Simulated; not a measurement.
Reactions of CH5ClSeSi, SMILES `C[Se][SiH2]Cl`.

Isolated molecules relaxed with PBE0-D4/def2-TZVP; ΔE leaves out vibrations. CCSD(T)/CBS adds triple-zeta CCSD(T) − MP2 to the extrapolated MP2 energy (def2 sets, frozen cores). This one scheme is used for every species. Functionals use def2-TZVPP. Triplets are unrestricted, without spin–orbit coupling. def2 core potentials past Kr. For Ga, Se, Sn outer-core shells are correlated without core-valence functions, which leaves a few kJ/mol of doubt a bond. Scalar relativity is left out up to krypton. One conformer a species, not always the lowest.

```tsv
reaction	CCSD(T)/CBS(def2) (kcal/mol)
`C[Se][SiH2]Cl` + `[AlH3]` → `[AlH2][SiH2]Cl` + `C[SeH]`	?
`C[Se][SiH2]Cl` + `[Cl][SnH3]` → `C[Se][SnH2][Cl]` + `[SiH3]Cl`	-4.6
`C[Se][SiH2]Cl` + CH₄ → `C[SiH2][Se]C` + HCl	24.7
`C[Se][SiH2]Cl` → `[CH2]` (triplet) + `Cl[SiH2][SeH]`	104.7
`C[Se][SiH2]Cl` + `C=C[SiH](N)Cl` → `C=C[SiH](Cl)N[SiH2]Cl` + `C[SeH]`	0.3
`C[Se][SiH2]Cl` + `C[SeH]` → `C[Se][SiH2][Se]C` + HCl	?
`C[Se][SiH2]Cl` + `[OH][GaH2]` → `C[O][GaH2]` + `Cl[SiH2][SeH]`	?
`C[Se][SiH2]Cl` + H₂O → `C[Se][SiH2]O` + HCl	2.8
`C[Se][SiH2]Cl` + `N[SiH3]` → `[SiH3]N[SiH2]Cl` + `C[SeH]`	-1.3
`C[Se][SiH2]Cl` → `C[SeH]` + `[SiH]Cl`	63.2
```

Fill in the missing values. (Estimate.)

The program gave: `C[Se][SiH2]Cl` + `[AlH3]` → `[AlH2][SiH2]Cl` + `C[SeH]`: +16.2 kcal/mol; `C[Se][SiH2]Cl` + `C[SeH]` → `C[Se][SiH2][Se]C` + HCl: +7.2 kcal/mol; `C[Se][SiH2]Cl` + `[OH][GaH2]` → `C[O][GaH2]` + `Cl[SiH2][SeH]`: +15.0 kcal/mol.

Largest T1 diagnostic: 0.015, for `C[O][GaH2]`.

Wall-clock times of runs on species here (2 to 14 atoms): PBE0-D4/def2-TZVPP single point (22 runs), 0.2 to 4.9 s each on 2 to 4 threads, plus one NVIDIA H100 GPU for 2 of the runs; PBE0-D4/def2-TZVP vibrational analysis (19 runs), 0.8 s to 2.9 min each on 2 to 4 threads. They ran on various AMD EPYC and Arm Neoverse processors (where recorded). Some hosts and some GPUs were shared with other jobs. The program was a development build.
